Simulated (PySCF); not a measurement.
# Structure from NMR data

An unknown has the formula C2F6S. Its calculated NMR data are:

¹³C{¹H} NMR (computed): δ 143.2.

PySCF 2.14.0 with density-fitted response routines calculation with geometry: PBE0-D3(BJ)/def2-TZVP and shieldings: GIAO PBE0/pcSseg-2; no solvent model, no relativistic terms, rapidly exchanging positions averaged, one conformer.

δ = σ(ref) − σ, references computed at the same level: TMS for ¹³C (σ = 186.03 ppm).

Deduce the structure.

Answers


1. The formula gives 0 degrees of unsaturation.
2. 1 carbon signal for 2 carbons: some carbons are equivalent by symmetry or fast rotation.
3. Carbon types of the structure: 2 × C.
4. δC 143.2: CF3 carbon; 3 electronegative neighbours deshield it.

These data were computed for SMILES FC(F)(F)SC(F)(F)F.

This is the structure that produced the data.

Splittings by ¹⁹F in the carbon and heteronuclear signals aren't shown, as no couplings were computed. Shifts are as computed. Against solution values, carbons near 30 ppm lie about +3 ppm off and those near 130 ppm about +9 ppm; carbons on S a further +4 ppm. Of 1211 compounds with measured shifts, 218 miss one by over three times the rms of a fit or turn the order of signals round; such compounds aren't used in these exercises.

Timing: the PBE0/pcSseg-2 NMR shielding run behind this (9 atoms in its input) took 1.7 min on 2 threads of Intel Xeon at 2.5 GHz, with a peak memory of 2.3 GiB. The host was shared, so the time is rough.
